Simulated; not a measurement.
Basis sets compared for fac-Sm(maa)3 (C15H21O9Sm). The state is a sextet with charge 0. Geometry r2SCAN-D4/def2-SVP. The program on 5 threads of AMD EPYC 7R13 on a shared host and a share (37 GiB) of an NVIDIA H100 80GB HBM3; times are rough, and most runs start from earlier orbitals.

```xyz
46

C     3.1876   -0.7948    1.3895
C     4.0511   -1.7015    2.2269
C     3.7004    0.4289    0.9478
C     2.9559    1.3357    0.1513
C     2.9206    3.3872   -1.0029
C    -2.2190   -2.0058    1.7905
C    -3.0034   -3.2850    1.9211
C    -2.5007   -0.9317    2.6391
C    -1.7971    0.2982    2.5769
C    -1.5046    2.4572    3.4688
C     0.0562   -1.3720   -3.2347
C     0.6986   -2.2548   -4.2720
C    -0.9828   -0.5138   -3.6058
C    -1.6372    0.3473   -2.6873
C    -3.3138    1.9644   -2.3463
O     2.0087   -1.2276    1.1367
O     3.6239    2.4506   -0.1923
O     1.7714    1.1936   -0.2470
O    -1.3186   -1.9925    0.8800
O    -2.1880    1.2076    3.4869
O    -0.8750    0.6007    1.7779
O     0.5230   -1.4748   -2.0459
O    -2.6205    1.0876   -3.2291
O    -1.3905    0.4788   -1.4615
Sm    0.1683   -0.5071   -0.0070
H     3.5474   -1.8883    3.1895
H     4.1397   -2.6783    1.7238
H     5.0527   -1.2905    2.4106
H     4.7198    0.7164    1.2052
H     3.6190    4.2142   -1.1783
H     2.0178    3.7533   -0.4904
H     2.6193    2.9335   -1.9595
H    -3.4977   -3.5031    0.9601
H    -2.3054   -4.1165    2.1122
H    -3.7560   -3.2458    2.7200
H    -3.2791   -1.0229    3.3967
H    -1.9578    3.0572    4.2672
H    -1.6273    2.9603    2.4974
H    -0.4288    2.3215    3.6584
H     1.7781   -2.0357   -4.3116
H     0.6029   -3.3067   -3.9576
H     0.2622   -2.1298   -5.2718
H    -1.3281   -0.4905   -4.6395
H    -4.0708    2.4684   -2.9593
H    -2.6276    2.7034   -1.9048
H    -3.7947    1.4039   -1.5300
```

In the def2 sets Sm takes a core potential; there is no spin–orbit coupling. Single mean-field runs in def2-SVP, def2-TZVP are fitted with def2-universal-jkfit. With an open 4f shell the SCF may have ended on a state above the lowest.

```tsv
level	functions	energy (Eh)	HOMO (eV)	LUMO (eV)	wall time
PBE-D4/def2-SVP	518	-1917.2528	-5.03	-4.51	31 s
PBE0-D4/def2-SVP	518	-1917.2262	-6.23	-2.65	52 s
```

Question: Estimate the rows for PBE-D4/def2-TZVP (with forces), PBE0-D4/def2-TZVP.

Answer: 
| level | functions | energy (Eh) | HOMO (eV) | LUMO (eV) | wall time |
| --- | --- | --- | --- | --- | --- |
| PBE-D4/def2-TZVP (with forces) | 962 | -1918.6833 | -5.17 | -4.60 | 52 s |
| PBE0-D4/def2-TZVP | 962 | -1918.6436 | -6.32 | -2.54 | 69 s |
